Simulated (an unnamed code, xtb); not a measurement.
**Relative energy of two structures of GeH5Si2−**

Structure I: a singlet given by its coordinates. Structure II: `[SiH2]1[SiH2][GeH-]1`, a singlet. Both are isolated ions in the gas phase, relaxed with PBE-D3(BJ)/def2-SVPD.

I (Å):

```yaml
atoms:
  - { symbol: Ge, position_ang: [-2.1967, 3.2652, 1.1470] }
  - { symbol: Si, position_ang: [-2.3531, -0.7250, -0.0714] }
  - { symbol: Si, position_ang: [-1.2953, 1.2393, 0.6110] }
  - { symbol: H, position_ang: [-1.9748, -1.2626, -1.4480] }
  - { symbol: H, position_ang: [-2.1597, -1.9499, 0.8172] }
  - { symbol: H, position_ang: [-3.8541, -0.5377, -0.1369] }
  - { symbol: H, position_ang: [0.2007, 0.9345, 0.6406] }
  - { symbol: H, position_ang: [-3.6622, 2.6387, 0.8392] }
```

Close contacts (Å): Ge1–Si3 2.28, Si2–Si3 2.33, Ge1–H8 1.62, Si2–H4 1.53, Si2–H5 1.53, Si2–H6 1.51, Si3–H7 1.53.

II (Å):

```csv
atom,x (Å),y (Å),z (Å)
Ge,-1.4918,2.2393,-0.1717
Si,-2.5728,0.0747,-0.7727
Si,-1.5908,0.2535,1.3324
H,-4.0648,-0.1931,-0.8477
H,-1.9102,-0.9050,-1.7260
H,-0.3741,-0.6253,1.5671
H,-2.4783,0.0958,2.5534
H,-2.9323,2.6271,0.4675
```

Question: Estimate E(II) − E(I) at the level CCSD(T)/def2-SVPD + ΔMP2/def2-TZVPPD.

Answer: Calculated at CCSD(T)/def2-SVPD + ΔMP2/def2-TZVPPD: E(II) − E(I) = −16.6 kJ/mol, so structure II lies lower.

Level by level:

```json
{"level": "GFN2-xTB", "geometry": "GFN2-xTB", "E(II) − E(I) (kJ/mol)": "+4.3", "departure from the last row (kJ/mol)": "+20.9", "job, with rough time for the two": "optimisation"}
{"level": "HF/STO-3G", "geometry": "GFN2-xTB", "E(II) − E(I) (kJ/mol)": "−125.4", "departure from the last row (kJ/mol)": "−108.7", "job, with rough time for the two": "single point, 0.3 s"}
{"level": "r2SCAN-D4/def2-SVPD", "geometry": "GFN2-xTB", "E(II) − E(I) (kJ/mol)": "−27.6", "departure from the last row (kJ/mol)": "−11.0", "job, with rough time for the two": "single point, 3.2 s"}
{"level": "PBE-D3(BJ)/def2-SVPD", "geometry": "PBE-D3(BJ)/def2-SVPD", "E(II) − E(I) (kJ/mol)": "−25.8", "departure from the last row (kJ/mol)": "−9.1", "job, with rough time for the two": "optimisation, 33 s"}
{"level": "HF/def2-SVPD", "geometry": "PBE-D3(BJ)/def2-SVPD", "E(II) − E(I) (kJ/mol)": "−11.3", "departure from the last row (kJ/mol)": "+5.4", "job, with rough time for the two": "part of the CCSD(T) run"}
{"level": "MP2/def2-SVPD", "geometry": "PBE-D3(BJ)/def2-SVPD", "E(II) − E(I) (kJ/mol)": "−18.4", "departure from the last row (kJ/mol)": "−1.7", "job, with rough time for the two": "part of the CCSD(T) run"}
{"level": "CCSD(T)/def2-SVPD", "geometry": "PBE-D3(BJ)/def2-SVPD", "E(II) − E(I) (kJ/mol)": "−12.0", "departure from the last row (kJ/mol)": "+4.6", "job, with rough time for the two": "single point"}
{"level": "CCSD(T)/def2-SVPD + ΔMP2/def2-TZVPPD", "geometry": "PBE-D3(BJ)/def2-SVPD", "E(II) − E(I) (kJ/mol)": "−16.6", "departure from the last row (kJ/mol)": "", "job, with rough time for the two": "single point, 33 s"}
```

GFN2-xTB puts the two in the other order. The largest departure from CCSD(T)/def2-SVPD + ΔMP2/def2-TZVPPD is that of HF/STO-3G, 108.7 kJ/mol. The last row adds to CCSD(T) the change of the MP2 difference between the two basis sets, here −4.6 kJ/mol.

With harmonic frequencies from PBE-D3(BJ)/def2-SVPD (ideal gas, rigid rotor, one conformer each, 400 K, 1 atm): the zero-point term adds −0.5 kJ/mol; ΔH is −18.1 and ΔG −10.2 kJ/mol.

The correlated steps freeze 19 core orbitals; the filled d shell of Ge is correlated, in a basis made for valence electrons. Run with the unnamed code, xtb 6.7.1; the last row on 2 threads of Intel(R) Xeon(R) 6975P-C (Granite Rapids) on a shared host.
